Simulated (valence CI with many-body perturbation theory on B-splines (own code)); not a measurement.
## Which ion has this spectrum?

A relativistic CI+MBPT calculation for an atom or ion with 33 electrons gives these levels (eV):

| J | Parity | E | g |
| --- | --- | --- | --- |
| 3/2 | odd | 0.00 | 1.33 |
| 3/2 | even | 258.68 | 0.78 |
| 5/2 | even | 377.59 | 1.19 |
| 3/2 | odd | 539.87 | 1.46 |
| 5/2 | odd | 547.79 | 1.19 |
| 1/2 | odd | 558.91 | 0.65 |
| 5/2 | odd | 657.37 | 0.85 |
| 7/2 | odd | 694.45 | 1.13 |
| 5/2 | even | 721.42 | 1.46 |
| 1/2 | even | 745.70 | 2.02 |
| 3/2 | even | 747.46 | 1.18 |
| 5/2 | even | 796.51 | 0.96 |
| 3/2 | even | 798.09 | 0.89 |
| 1/2 | even | 798.11 | 0.19 |

The energies are calculated, and their last digits are not significant.

Problem. Which is it?
A. Es66+
B. Md68+
C. Rf71+
D. No69+

Solution. D. No69+, ground level (4s^2 4p1/2^2 4p3/2) J=3/2.

The run behind this needed 5.2 min on one thread of Arm Neoverse V1. The host was shared with other jobs.
